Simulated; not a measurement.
```yaml
crystal:
  periodic: [false, false, false]
  atoms:
    - {symbol: Ge, position_ang: [-1.644555, 0.615459, -1.491299]}
    - {symbol: Ge, position_ang: [-1.051270, 1.039937, 1.949955]}
    - {symbol: Ge, position_ang: [2.191468, 1.884797, -0.084605]}
    - {symbol: Ge, position_ang: [0.870287, -1.330871, -0.517745]}
    - {symbol: O, position_ang: [-2.022068, -1.083968, -2.149818]}
    - {symbol: O, position_ang: [1.032928, 1.466283, -1.559481]}
    - {symbol: O, position_ang: [1.758223, -2.689044, -0.851359]}
    - {symbol: O, position_ang: [1.019787, 2.580515, 1.219037]}
    - {symbol: O, position_ang: [1.914187, -0.075866, 0.515119]}
    - {symbol: O, position_ang: [-0.435769, 2.471656, 1.043845]}
    - {symbol: O, position_ang: [0.293616, 0.201170, -1.596967]}
    - {symbol: O, position_ang: [-1.414931, -0.167485, 0.533257]}
    - {symbol: O, position_ang: [-0.875027, -2.002346, -2.106225]}
    - {symbol: O, position_ang: [-0.611843, -1.396539, 0.631154]}
    - {symbol: H, position_ang: [-1.268207, -2.744841, -1.594210]}
    - {symbol: H, position_ang: [-0.033032, 0.359380, 2.873417]}
    - {symbol: H, position_ang: [-2.475227, 1.397555, 2.432243]}
    - {symbol: H, position_ang: [2.751436, -0.525772, 0.753682]}
basis:
  gaussian: {orbitals: def2-TZVP, initial_orbitals: start.molden}
hamiltonian: {xc: pbe0, dispersion: d4}
scf: {omitted_lower_state_checks: [starts]}
output: {orbitals: {seedname: orbitals}}
```

The file start.molden holds the orbitals of an earlier run on this structure, at another level or in another basis.

```sh
$ dft run in.yaml --threads 4 --pin off --events-out ev --progress --plain --max-ram 6963MiB
```

Q: Does this run fit into the memory that it is given?

A: No. It has 526 basis functions, and the program plans for 8 GiB where 7 GiB are given.

The PBE0-D4/def2-TZVP single point behind this (18 atoms in its input) lasted 22 s of wall time on 4 threads of Intel Xeon at 2.5 GHz. The host was shared with other jobs. The program was a development build.
